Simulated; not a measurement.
Reactions of `BCBN`.

Isolated molecules relaxed with PBE0-D4/def2-TZVP; ΔE leaves out vibrations. CCSD(T)/CBS is the MP2 limit (def2-TZVPP, def2-QZVPP) plus CCSD(T) − MP2 in def2-TZVPP, frozen cores. This one scheme is used for every species. For Se outer-core shells are correlated without core-valence functions, which leaves a few kJ/mol of doubt a bond. Scalar relativity is left out up to krypton. One conformer a species, not always the lowest.

Q: Order these by ΔE at CCSD(T)/CBS, lowest first. (Estimate.)
A. `BCBN` + NH₃ → `BN` + `CBN`
B. `BCBN` + `C[SiH](S)Cl` → `BS[SiH](C)Cl` + `CBN`
C. `BCBN` + H–F → `NBF` + `BC`
D. `BCBN` + `F[SiH3]` → `BCB[SiH2]F` + NH₃
E. `BCBN` + `C=C=N` → `BCN=C=C` + `BN`
F. `BCBN` + `C[SiH]1B[SiH2]1` → `BCB` + `C[SiH]1[SiH2]B1N`
G. `BCBN` + `CC(O)[SeH]` → `B[Se]C(C)O` + `CBN`
H. `BCBN` + `C[SiH](F)P` → `BP[SiH](C)F` + `CBN`

A: A (-1.32 eV), C (-1.20 eV), G (-1.01 eV), B (-0.80 eV), H (-0.31 eV), F (+0.48 eV), E (+0.84 eV), D (+1.65 eV).

Largest T1 diagnostic: 0.015, for `C[SiH]1[SiH2]B1N`.

Wall-clock times of runs on species here: PBE0-D4/def2-TZVP vibrational analysis (17 runs), 1.2 s to 3.6 min each. They ran on 2 to 4 threads of various AMD EPYC and Arm Neoverse processors (where recorded). Some shared hosts; development build.
